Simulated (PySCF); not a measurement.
Compound: C₆H₇NO₂S.
Structure used (PBE0-D3(BJ)/def2-SVP), in Å, numbered top down from 1:
```
atom  x, y, z in Å
C1    -2.3963   -0.8619   -0.6780
S2    -1.7139    0.3077    0.4839
O3    -2.0572    1.6461    0.0118
O4    -2.0763   -0.1429    1.8234
C5     0.0492    0.1076    0.2975
C6     0.7557    0.9436   -0.5620
C7     2.1286    0.7468   -0.6653
C8     2.7139   -0.2675    0.0958
N9     2.0366   -1.0506    0.9327
C10    0.7261   -0.8615    1.0394
H11   -3.4859   -0.7486   -0.5898
H12   -2.0626   -0.6049   -1.6908
H13   -2.0905   -1.8765   -0.3941
H14    0.2304    1.7282   -1.1120
H15    2.7411    1.3701   -1.3198
H16    3.7926   -0.4495    0.0279
H17    0.1766   -1.4889    1.7499
```

Level: PBE0/def2-SVPD in PySCF, non-relativistic, on one gas-phase PBE0-D3(BJ)/def2-SVP geometry that isn't relaxed in the solvent. The solvent is an IEF-PCM continuum (Bondi radii, 1.10 Å for H, scaled by 1.2), and excitations are vertical TDDFT with non-equilibrium linear response and a frozen core. The model holds no explicit solvent molecules, cavitation or dispersion.

```tsv
run	E − E(gas) (kcal/mol)	HOMO (eV)	HOMO–LUMO gap (eV)	dipole (D)	lowest singlet (eV)	static polarisability (au)
gas	0.00	-7.97	6.18	4.69	4.58	100.7
P	-12.11	-7.96	6.38	6.30	4.78	139.9
Q	-8.62	-7.94	6.32	5.78	4.72	126.7
```

Task: The runs were made in chloroform and dimethylsulfoxide. Which run belongs to which solvent?

Result: P = dimethylsulfoxide, Q = chloroform. The dielectric constants are 4.711 (chloroform), 46.83 (dimethylsulfoxide), and the energy falls further as ε rises. The optical constants n² used for the excitations are 2.09, 2.19 in the same order. In this model the ground state sees the solvent through ε alone.

Task: How constant is the ratio of the lowering to (ε − 1)/(2ε + 1)?

Result: 
| solvent | (ε − 1)/(2ε + 1) | E − E(gas) (kcal/mol) | ratio (kcal/mol) | polarisation term (kcal/mol) |
| --- | --- | --- | --- | --- |
| chloroform | 0.356 | -8.62 | -24.2 | -9.87 |
| dimethylsulfoxide | 0.484 | -12.11 | -25.0 | -14.72 |

The ratio changes by +3.3 % in size from chloroform to dimethylsulfoxide. The polarisation term is half the interaction of the solute with the induced surface charges.

Time and hardware: 3 timed runs behind this (TDDFT PBE0/def2-SVPD; inputs of 17 atoms) needed 2.2 to 15 min of wall time each, on one thread (processor not recorded).
